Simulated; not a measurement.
The numbers below are computed, except where a source is named.
Mt-, 110 electrons, occupied as [Rn] 5f14 6d8 7s2.

Code: a radial shooting solver on a logarithmic mesh with Libxc functionals. Model: scalar-relativistic Kohn-Sham, PBEsol, spin-polarised, spherical densities, finite nucleus; open shells are filled with parallel spins first (spin-orbit coupling, left out, can overturn this in heavy ions); Fermi nuclear charge, rms radius 6.02 fm (estimated from 0.836 A^(1/3) + 0.57 fm); hard spherical wall at 15 bohr.

Energy parts (hartree):
| part | energy |
|---|---|
| total | -43579.7054 |
| kinetic | 56356.0642 |
| electron-nucleus | -115003.9032 |
| Hartree | 15706.4987 |
| exchange-correlation | -638.3651 |

Orbitals (lengths in bohr, moments of r in powers of bohr; <r^-3> diverges for s and p1/2):
orbital  occ.  eigenvalue (hartree)      <r>    <r^-3>      <r^2>    <1/r>
1s up       1             -6556.328  0.01033         -  0.0001549    174.4
1s down     1             -6556.328  0.01033         -  0.0001549    174.4
2s up       1             -1316.505  0.04336         -   0.002260    41.20
2s down     1             -1316.503  0.04336         -   0.002260    41.20
2p up       3             -1008.505  0.04307    101800   0.002286    30.22
2p down     3             -1008.503  0.04307    101800   0.002286    30.22
3s up       1             -349.7098   0.1129         -    0.01465    14.79
3s down     1             -349.7090   0.1129         -    0.01465    14.79
3p up       3             -267.1797   0.1216     26460    0.01721    11.81
3p down     3             -267.1789   0.1216     26460    0.01721    11.81
3d up       5             -214.0184   0.1120      2420    0.01464    10.68
3d down     5             -214.0170   0.1120      2420    0.01464    10.68
4s up       1             -97.88818   0.2410         -    0.06559    6.477
4s down     1             -97.88656   0.2410         -    0.06559    6.477
4p up       3             -71.14725   0.2684      7583    0.08176    5.344
4p down     3             -71.14576   0.2684      7583    0.08175    5.344
4d up       5             -50.90687   0.2771     651.3    0.08816    4.792
4d down     5             -50.90512   0.2771     651.3    0.08816    4.792
4f up       7             -31.67500   0.2640     152.6    0.08041    4.439
4f down     7             -31.67333   0.2640     152.6    0.08041    4.439
5s up       1             -24.28397   0.4785         -     0.2560    3.056
5s down     1             -24.28021   0.4785         -     0.2560    3.056
5p up       3             -15.45453   0.5508      2118     0.3404    2.523
5p down     3             -15.45119   0.5508      2117     0.3404    2.523
5d up       5              -8.19252   0.6251     158.4     0.4428    2.145
5d down     5              -8.18913   0.6250     158.4     0.4426    2.146
5f up       7              -1.53853   0.7765     25.25     0.7072    1.678
5f down     7              -1.53110   0.7748     25.33     0.7034    1.681
6s up       1              -3.82565    1.000         -      1.115    1.356
6s down     1              -3.80999   0.9981         -      1.111    1.360
6p up       3              -1.57741    1.263     384.1      1.791    1.036
6p down     3              -1.54798    1.259     388.2      1.781    1.041
6d up       5               0.04325    2.127     12.68      5.625   0.6280
6d down     3               0.07795    2.256     12.14      6.698   0.6102
6f up       0               0.18377    10.43  0.001239      112.2  0.09968
6f down     0               0.18014    10.47  0.001197      113.1  0.09916
7s up       1              -0.05834    2.868         -      9.541   0.4462
7s down     1              -0.03257    2.975         -      10.37   0.4316
7p up       0               0.11722    8.224     2.583      75.08   0.1444
7p down     0               0.11644    8.588     1.709      80.71   0.1349
7d up       0               0.15167    9.936    0.1977      103.3   0.1113
7d down     0               0.14900    9.960    0.3582      104.3   0.1159

The highest occupied level is 6d down at 2.121 eV. The spin density at the nucleus is 22.41 e/bohr^3 (1s -0.19, 2s -3.68, 3s 1.27, 4s 2.04, 5s 0.21, 6s -57.29, 7s 80.05).

The run behind this took 0.46 s on one thread (processor not recorded).
